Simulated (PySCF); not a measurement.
Species: 5-methylindole, C9H9N.
SMILES: `CC1=CC=C2NC=CC2=C1`

Computed, not measured: PBE0/pcSseg-1 in PySCF (dipole) on a GFN2-xTB geometry, gas phase.

Masses are those of the commonest isotopes; rigid-rotor values at the optimised geometry. 

Task: Give the principal moments of inertia and the rotational constants in MHz.

Result: Ia = 144.17, Ib = 480.64, Ic = 621.69 u·Å²; 505379 MHz·u·Å²/I gives A = 3506, B = 1051, C = 812.9 MHz.

Task: What kind of rotor is it?

Result: An asymmetric top: κ = (2 × 1051 − 3506 − 812.9)/(3506 − 812.9) = -0.82.

Task: Is it planar, by Δ = Ic − Ia − Ib?

Result: Not planar: Δ = Ic − Ia − Ib = -3.12 u·Å². For a rigid frame Δ = −2 Σ m c², so Σ m c² = 1.56 u·Å² lies off the ab plane, practically all of it from hydrogen. The atom farthest from that plane is 1.02 Å away.

Task: Give the other two planar moments, Paa and Pbb, and the rms extents of the mass along the axes.

Result: Paa = Σ m a² = (Ib + Ic − Ia)/2 = 479.08 and Pbb = Σ m b² = (Ia + Ic − Ib)/2 = 142.60 u·Å². With the mass M = 131.07 u, the rms extents √(P/M) along a, b and c are 1.91, 1.04, 0.11 Å.

Task: Predict some low-J microwave lines.

Result: The dipole components are |μa| = 1.50 D, |μb| = 1.22 D, |μc| = 0.03 D. Intensities carry the squares of the components, which stand as 1.00 : 0.66 : 0.00 (a : b : c). Some lines, for components of 0.1 D or more:

| type | branch | J(Ka,Kc) | MHz | lower level (cm⁻¹) |
| --- | --- | --- | --- | --- |
| a | Q | 5(2,3) ← 5(2,4) | 553 | 1.275 |
| a | R | 1(0,1) ← 0(0,0) | 1864 | 0.000 |
| b | Q | 1(1,0) ← 1(0,1) | 2693 | 0.062 |
| b | R | 5(1,4) ← 4(2,3) | 3277 | 0.965 |
| b | R | 3(0,3) ← 2(1,2) | 3295 | 0.260 |
| b | Q | 3(1,2) ← 3(0,3) | 3361 | 0.370 |
| a | Q | 5(1,4) ← 5(1,5) | 3558 | 0.955 |
| b | Q | 4(1,3) ← 4(0,4) | 3963 | 0.614 |
| b | Q | 5(1,4) ← 5(0,5) | 4789 | 0.914 |
| a | R | 4(1,4) ← 3(1,3) | 6949 | 0.435 |
| a | R | 4(2,3) ← 3(2,2) | 7445 | 0.716 |
| b | R | 3(1,3) ← 2(0,2) | 7457 | 0.186 |
| a | R | 4(2,2) ← 3(2,1) | 7606 | 0.719 |
| a | R | 4(1,3) ← 3(1,2) | 7899 | 0.482 |
| b | Q | 3(2,2) ← 3(1,3) | 8446 | 0.435 |
| a | R | 5(0,5) ← 4(0,4) | 9012 | 0.614 |
| b | R | 5(1,5) ← 4(0,4) | 10243 | 0.614 |
| b | Q | 4(3,1) ← 4(2,2) | 12683 | 0.973 |
| b | R | 3(2,1) ← 2(1,2) | 13753 | 0.260 |
| b | R | 4(2,2) ← 3(1,3) | 16134 | 0.435 |
| b | Q | 4(4,0) ← 4(3,1) | 17980 | 1.396 |
| b | R | 3(3,1) ← 2(2,0) | 18453 | 0.530 |
| b | R | 5(3,3) ← 4(2,2) | 22049 | 0.973 |
| b | Q | 5(5,0) ← 5(4,1) | 23126 | 2.308 |
| b | R | 4(4,0) ← 3(3,1) | 25474 | 1.146 |
| b | R | 5(4,1) ← 4(3,2) | 27344 | 1.396 |
| b | R | 5(5,1) ← 4(4,0) | 32485 | 1.996 |
| b | R | 5(5,0) ← 4(4,1) | 32485 | 1.996 |

GFN2-xTB frequencies: not computed here. Zero-point vibration and centrifugal distortion are left out. A rigid rotor knows nothing of internal rotation, which can split or shift real lines. Quadrupole hyperfine structure (14N) is left out.

The PBE0/pcSseg-1 NMR shielding run behind this (19 atoms in its input) took 43 s (wall time) on one thread (processor not recorded).
